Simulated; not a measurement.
Species: Co14+. Configuration: [Ne] 3s2 3p1. Calculated with a radial shooting solver on a logarithmic mesh with Libxc functionals: scalar-relativistic Kohn-Sham, exchange-only B88, spin-polarised, spherical densities, finite nucleus; open shells are filled with parallel spins first; Fermi nuclear charge, rms radius 3.7875 fm.

Radial electron density D(r) = 4 pi r^2 rho(r):

```
   r/bohr * D(r) (the largest magnitude, 35.1, reaches the edge; | marks zero)
 0.003642 |  *
 0.004557 |    *
 0.005701 |      *
 0.007132 |         *
 0.008923 |             *
  0.01116 |                  *
  0.01397 |                         *
  0.01747 |                                *
  0.02186 |                                       *
  0.02735 |                                              *
  0.03421 |                                                  *
   0.0428 |                                                  *
  0.05355 |                                              *
  0.06646 |                                         *
  0.08315 |                                      *
    0.104 |                                        *
   0.1301 |                                               *
   0.1628 |                                                      *
   0.2037 |                                                     *
   0.2548 |                                         *
   0.3188 |                         *
   0.3989 |             *
    0.499 |          *
   0.6243 |         *
    0.781 |      *
   0.9771 |  *
    1.222 |*
    1.529 *
    1.913 *
```

D(r) has 2 maxima, at r = 0.0386, 0.179 bohr, and minima at 0.0865 bohr, inside which lie 2.13 electrons.

Cost: the run behind this needed 0.15 s on one thread (processor not recorded).
